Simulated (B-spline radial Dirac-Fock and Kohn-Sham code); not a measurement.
The computed values come from a radial B-spline solver: Dirac-Fock energy differences between relaxed states, corrected for Breit and QED terms. No correlation.

Q: Identify the element and charge state from the binding energies below (tabulated ground configuration; the least bound level is included).

| level | binding energy (eV) |
| --- | --- |
| L2 | 15719.5 |
| M3 | 3191.1 |
| M5 | 2589.0 |
| N2 | 820.8 |
| N4 | 476.0 |
| O3 | 103.6 |
| P2,3 | 7.35 |

A: Bi: Z = 83 with 83 electrons, [Xe] 4f14 5d10 6s2 6p3.

Q: An atom or ion in its tabulated ground configuration has these computed binding energies (the last is its least bound level). Which is it?

```tsv
level	binding energy (eV)
1s	159527.6
2p1/2	35527.7
2p3/2	28714.0
3s	13738.2
3p1/2	13337.4
3p3/2	11579.0
3d	10859.7
```

A: Lr⁷⁹⁺: Z = 103 with 24 electrons, [Ar] 3d6. The hydrogen-like estimate √(E/Ry) = 108.3 for the K level lies 5.3 above Z (screening lowers it, relativity raises it); the outermost level, at 10859.7 eV, points to the charge.

Q: Identify the element and charge state from the binding energies below (tabulated ground configuration; the least bound level is included).

```
level  binding energy (eV)
   1s              17006.7
   2s               3102.9
2p1/2               2893.9
   3s               1074.6
   3p                989.2
```

A: Sr²¹⁺: Z = 38 with 17 electrons, [Ne] 3s2 3p5. The hydrogen-like estimate √(E/Ry) = 35.4 for the K level lies 2.6 below Z; the outermost level, at 989.2 eV, points to the charge.

Q: An atom or ion in its tabulated ground configuration has these computed binding energies (the last is its least bound level). Which is it?

| level | binding energy (eV) |
| --- | --- |
| 1s | 126692.3 |
| 2s | 30010.8 |
| 2p1/2 | 29273.5 |
| 2p3/2 | 25172.1 |
| 3s | 12156.2 |
| 3p | 11184.4 |

A: Np⁸⁰⁺: Z = 93 with 13 electrons, [Ne] 3s2 3p1. The hydrogen-like estimate √(E/Ry) = 96.5 for the K level lies 3.5 above Z (screening lowers it, relativity raises it); the outermost level, at 11184.4 eV, points to the charge.

Q: Identify the element and charge state from the binding energies below (tabulated ground configuration; the least bound level is included).

| level | binding energy (eV) |
| --- | --- |
| K | 86945.3 |
| L1 | 16782.4 |
| L2 | 16125.8 |
| M2 | 4841.5 |
| M3 | 4376.6 |
| N2 | 1999.4 |
| N5 | 1625.6 |

A: Tl³⁵⁺: Z = 81 with 46 electrons, [Kr] 4d10. The hydrogen-like estimate √(E/Ry) = 79.9 for the K level lies 1.1 below Z (screening lowers it, relativity raises it); the outermost level, at 1625.6 eV, points to the charge.
